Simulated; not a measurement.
The numbers below are computed, except where a source is named.
Problem. Code: a radial shooting solver on a logarithmic mesh with Libxc functionals. Model: non-relativistic Kohn-Sham, LDA (Slater exchange, VWN5 correlation), spin-polarised, spherical densities, point nucleus; open shells are filled with parallel spins first (spin-orbit coupling, left out, can overturn this in heavy ions). Response by self-consistent Sternheimer equations with the Hartree and adiabatic LDA kernel. For heavy and open-shell atoms this level of theory can miss by tens of per cent. Rank Bh3+, Bh+, Bh5+, Bh2+, Bh4+, Bh, Bh6+ (NIST ground configurations) by static dipole polarisability, largest first.

Solution. Bh 109.1, Bh+ 60.51, Bh2+ 32.94, Bh3+ 8.900, Bh4+ 6.294, Bh5+ 4.661, Bh6+ 3.574 bohr^3.

Timing: 7 timed runs behind this took 2.5 to 6.9 s of wall time each (median 2.9 s), on one thread (processor not recorded).
